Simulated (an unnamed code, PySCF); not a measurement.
C5H14NSi, doublet, at a GFN2-xTB geometry. Base run: CASSCF(7,5)/STO-3G run with PySCF.

PySCF was given this input:
```python
from pyscf import gto, scf, mcscf
import numpy

mol = gto.M(
    atom='''
C     2.545482   -0.754957   -0.688960
C     1.105818   -1.075279   -0.577337
N     0.192446   -0.185205   -0.053057
Si    0.623208    1.438506    0.383339
C    -1.190614   -0.640323   -0.044280
C    -1.733229   -0.744294    1.380893
C    -2.083514    0.243188   -0.913651
H     3.063813   -0.782396    0.279060
H     3.030103   -1.479724   -1.341280
H     2.692602    0.243954   -1.102959
H     0.792709   -2.102563   -0.657403
H     0.849304    2.304462   -0.790381
H    -0.488003    2.000774    1.148931
H     1.833151    1.400850    1.204273
H    -1.198905   -1.648228   -0.478155
H    -2.717473   -1.206722    1.369785
H    -1.814951    0.237994    1.836188
H    -1.067609   -1.353204    1.987926
H    -1.660670    0.329049   -1.911703
H    -2.173883    1.238471   -0.488081
H    -3.075880   -0.195375   -0.991538
''',
    basis='sto-3g',
    charge=0,
    spin=1,
    verbose=4,
)

mf = scf.ROHF(mol)
mf.kernel()
mc = mcscf.CASSCF(mf, 5, 7)
mc.fix_spin_(ss=0.75)
mc.kernel()
occ = numpy.linalg.eigvalsh(mc.fcisolver.make_rdm1(mc.ci, mc.ncas, mc.nelecas))[::-1]
ss = mc.fcisolver.spin_square(mc.ci, mc.ncas, mc.nelecas)[0]
print('natural occupations', occ.round(4), ' <S^2>', round(ss, 4))
```

Programs used: unnamed code, PySCF; a row that names a program was run with it.

Each row names what was changed in the base input (with any setting that the change needs).

```csv
change,ΔE vs base (mEh),natural occupations,<S^2> of the state
base,0.000,2.00 2.00 1.98 1.00 0.02,0.75
"code = unnamed; correction = SC-NEVPT2, all electrons",-330.8,-,-
solver = newton,0.000,2.00 2.00 1.98 1.00 0.02,0.75
"active space = 9 electrons, 7 orbitals",(withheld),(withheld),0.75
"active space = 5 electrons, 5 orbitals",-14.087,1.99 1.98 1.00 0.02 0.01,0.75
conv_tol = 1e-5,0.001,2.00 2.00 1.98 1.00 0.02,0.75
fix_spin_ = off,0.000,2.00 2.00 1.98 1.00 0.02,0.75
code = unnamed,-3.564,-,-
"active space = 7 electrons, 8 orbitals",(withheld),(withheld),0.75
orbitals = fixed (CASCI); correction = SC-NEVPT2,-326.5,2.00 2.00 2.00 1.00 0.00,0.75
orbitals = fixed (CASCI),(withheld),2.00 2.00 2.00 1.00 0.00,0.75
```

Q: Fill in the missing entries.

A: 
- active space = 9 electrons, 7 orbitals, ΔE vs base (mEh): -18.618
- active space = 9 electrons, 7 orbitals, natural occupations: 2.00 2.00 1.98 1.98 1.00 0.03 0.02
- active space = 7 electrons, 8 orbitals, ΔE vs base (mEh): -31.037
- active space = 7 electrons, 8 orbitals, natural occupations: 1.99 1.98 1.97 1.00 0.03 0.02 0.01 0.00
- orbitals = fixed (CASCI), ΔE vs base (mEh): 12.408

Active orbitals are taken around the Fermi level unless the row says otherwise; CASSCF can end in different local minima, and two programs can end on different orbitals. State-averaged rows give the lowest state.

Open shells are given as the SCF converged; they aren't shown to be the lowest states, and a large step between rows can be another state.

The unnamed code warned in this series: other orbitals give a lower active-space energy.
